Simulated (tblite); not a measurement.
Species: C5H10ClSi (doublet state).
Cartesian coordinates in Å at the GFN2-xTB level; atoms count from 1:
```xyz
17
C5H10ClSi angstrom
C      2.4918    0.5374    0.3183
C      1.1460    0.0026    0.0249
C      0.0463    0.7705   -0.6358
C     -1.0482   -0.3184   -0.5896
C     -2.2411    0.0499    0.2431
Cl    -3.1692    1.4107   -0.4882
Si     0.1755   -1.5592    0.2491
H      2.9186    1.0208   -0.5639
H      2.4407    1.3036    1.0987
H      3.1636   -0.2482    0.6556
H     -0.2344    1.6795   -0.0945
H      0.2980    1.0846   -1.6534
H     -1.3846   -0.6014   -1.5867
H     -1.9504    0.3909    1.2361
H     -2.9441   -0.7781    0.3307
H     -0.2096   -1.9918    1.5972
H      0.4940   -2.7415   -0.5575
```

Calculated harmonic vibrations of the isolated species, GFN2-xTB (tblite), most abundant isotopes, no scaling. The method is semi-empirical: single wavenumbers can be off by several per cent or more. Modes of hydrogen on silicon can be 10 to 20 % off. One conformer, not necessarily the lowest. Open shells enter through the occupations alone, without spin polarisation, and single modes of such species can be off by tens of per cent.

Harmonic wavenumbers (cm⁻¹): 48.9, 62.0, 83.4, 149.3, 200.4, 251.3, 277.1, 377.7, 409.6, 471.1, 514.0, 619.7, 667.2, 680.3, 745.8, 814.6, 821.4, 878.9, 944.5, 954.5, 998.2, 1061.8, 1103.5, 1139.3, 1183.7, 1200.2, 1219.2, 1239.5, 1315.0, 1328.4, 1382.9, 1441.9, 1453.5, 1461.0, 1470.1, 2197.8, 2234.4, 2900.2, 2921.6, 2936.8, 2962.7, 2976.1, 2982.2, 2986.8, 3035.4.

A = 3463, B = 912.1, C = 766.4 MHz; mass 133.024 u (most abundant isotopes); point group C1, symmetry number 1; spin multiplicity 2.

Zero-point energy?

½Σν̃ = 28552 cm⁻¹ = 81.63 kcal/mol.

Give the ideal-gas entropy at 200 K and 1 bar in the rigid-rotor, harmonic-oscillator model (classical rotation).

Translation 38.61, rotation 28.08, vibration 18.10, spin (R ln 2) 1.38: S = 86.2 cal/(mol K).

And Cp and H(200 K) − H(0)?

Cp = 26.49 cal/(mol K), of which vibrations give 18.54 (their classical limit is 45 R = 89.4); H(200 K) − H(0) = 3.51 kcal/mol without the zero-point energy, 1.92 from vibrations.

Blend soft modes into free rotors: weight 1/[1 + (100 cm⁻¹/ν̃)⁴] for the oscillator and the rest for a rotor with moment μB/(μ + B), μ = h/(8π²ν), B = 10⁻⁴⁴ kg m². What vibrational entropy results?

16.46 cal/(mol K) in place of 18.10, which changes −T·S at 200 K by +0.33 kcal/mol.

What must be added to the electronic energy to get the Gibbs energy at 200 K and 1 bar?

ZPE + [H(200 K) − H(0)] − T·S = 81.63 + 3.51 − 17.23 = 67.91 kcal/mol.

Which modes carry the vibrational entropy at 200 K?

48.9 cm⁻¹: 4.07; 62.0 cm⁻¹: 3.61; 83.4 cm⁻¹: 3.03; 149.3 cm⁻¹: 1.94; 200.4 cm⁻¹: 1.42; 251.3 cm⁻¹: 1.06 cal/(mol K); the other 39 give 2.96 together.

How do the functions run with temperature in this model?

```json
{"T (K)": "150", "S (cal/(mol K))": "79.2", "Cp (cal/(mol K))": "22.2", "H − H(0) (kcal/mol)": "2.30", "G − H(0) (kcal/mol)": "-9.59", "ln q(vib)": "3.05"}
{"T (K)": "250", "S (cal/(mol K))": "92.6", "Cp (cal/(mol K))": "31.0", "H − H(0) (kcal/mol)": "4.95", "G − H(0) (kcal/mol)": "-18.19", "ln q(vib)": "5.47"}
{"T (K)": "298.15", "S (cal/(mol K))": "98.4", "Cp (cal/(mol K))": "35.5", "H − H(0) (kcal/mol)": "6.55", "G − H(0) (kcal/mol)": "-22.79", "ln q(vib)": "6.62"}
{"T (K)": "400", "S (cal/(mol K))": "110.1", "Cp (cal/(mol K))": "44.4", "H − H(0) (kcal/mol)": "10.63", "G − H(0) (kcal/mol)": "-33.42", "ln q(vib)": "9.01"}
{"T (K)": "600", "S (cal/(mol K))": "130.9", "Cp (cal/(mol K))": "58.1", "H − H(0) (kcal/mol)": "20.96", "G − H(0) (kcal/mol)": "-57.57", "ln q(vib)": "13.63"}
{"T (K)": "900", "S (cal/(mol K))": "157.1", "Cp (cal/(mol K))": "71.1", "H − H(0) (kcal/mol)": "40.51", "G − H(0) (kcal/mol)": "-100.90", "ln q(vib)": "20.14"}
```

q(vib) and H(0) count from the zero-point level.

Hindered rotation and anharmonicity are outside this model. Other conformers, if any are populated, would add a mixing term that is left out. The structure is chiral; the term R ln 2 for an equal mix with its mirror image is left out.

Timing: the GFN2-xTB harmonic vibrations run behind this (17 atoms in its input) took 0.52 s of wall time on one thread of Arm Neoverse V2. The host was shared with other jobs, which can slow a run.
